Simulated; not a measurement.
Am, 95 electrons, occupied as [Rn] 5f(5/2: 5, 7/2: 1) 7s2 7p(1/2: 1, 3/2: 0) (not the ground configuration).

Calculated with a radial shooting solver on a logarithmic mesh with Libxc functionals: Dirac Kohn-Sham, PBE, spin-unpolarised, spherical densities, finite nucleus; Fermi nuclear charge, rms radius 5.9048 fm.

Energy parts (eV):
part                       energy
total                  -829839.35
kinetic                1032952.45
electron-nucleus      -2156707.70
Hartree                 307735.11
exchange-correlation    -13819.21

Orbitals (lengths in bohr, moments of r in powers of bohr; r(max) is where P^2 peaks; r(90%) holds 90 % of the orbital's charge):
| orbital | occ. | eigenvalue (eV) | r(max) | r(90%) | <r> |
|---|---|---|---|---|---|
| 1s1/2 | 2 | -125082.9 | 0.007664 | 0.0242 | 0.01302 |
| 2s1/2 | 2 | -23654.41 | 0.04622 | 0.0853 | 0.05380 |
| 2p1/2 | 2 | -22863.76 | 0.03266 | 0.0737 | 0.04333 |
| 2p3/2 | 4 | -18369.71 | 0.04199 | 0.0878 | 0.05398 |
| 3s1/2 | 2 | -6036.541 | 0.1307 | 0.207 | 0.1402 |
| 3p1/2 | 2 | -5669.708 | 0.1206 | 0.199 | 0.1314 |
| 3p3/2 | 4 | -4625.541 | 0.1391 | 0.226 | 0.1505 |
| 3d3/2 | 4 | -4040.221 | 0.1067 | 0.201 | 0.1295 |
| 3d5/2 | 6 | -3832.198 | 0.1115 | 0.209 | 0.1351 |
| 4s1/2 | 2 | -1570.287 | 0.2903 | 0.435 | 0.3039 |
| 4p1/2 | 2 | -1402.000 | 0.2858 | 0.437 | 0.3015 |
| 4p3/2 | 4 | -1125.362 | 0.3212 | 0.489 | 0.3387 |
| 4d3/2 | 4 | -856.5378 | 0.3084 | 0.495 | 0.3341 |
| 4d5/2 | 6 | -806.1860 | 0.3184 | 0.510 | 0.3451 |
| 4f5/2 | 6 | -452.3897 | 0.2688 | 0.512 | 0.3313 |
| 4f7/2 | 8 | -438.9062 | 0.2732 | 0.519 | 0.3367 |
| 5s1/2 | 2 | -356.9395 | 0.5981 | 0.885 | 0.6270 |
| 5p1/2 | 2 | -289.7658 | 0.6131 | 0.923 | 0.6494 |
| 5p3/2 | 4 | -221.7401 | 0.6853 | 1.04 | 0.7288 |
| 5d3/2 | 4 | -122.8585 | 0.7342 | 1.17 | 0.8079 |
| 5d5/2 | 6 | -112.7024 | 0.7575 | 1.22 | 0.8356 |
| 6s1/2 | 2 | -55.5526 | 1.263 | 1.95 | 1.377 |
| 6p1/2 | 2 | -35.7313 | 1.372 | 2.20 | 1.533 |
| 6p3/2 | 4 | -24.5940 | 1.569 | 2.57 | 1.777 |
| 5f5/2 | 5 | -8.4005 | 0.9413 | 2.02 | 1.259 |
| 5f7/2 | 1 | -7.1561 | 0.9602 | 2.10 | 1.300 |
| 7s1/2 | 2 | -5.4485 | 3.236 | 5.46 | 3.746 |
| 7p1/2 | 1 | -2.3309 | 4.050 | 7.24 | 4.852 |
| 7p3/2 | 0 | -1.5437 | 4.742 | 8.61 | 5.747 |

The highest occupied level is 7p1/2 at -2.331 eV. Summed over all electrons, <r^2> = 110.6 bohr^2, which gives a Langevin (diamagnetic) susceptibility term of -87.6 x 10^-6 cm^3/mol. The electron density at the nucleus is 7.883e+06 e/bohr^3.

The run behind this took 0.28 s (wall time) on one thread (processor not recorded).
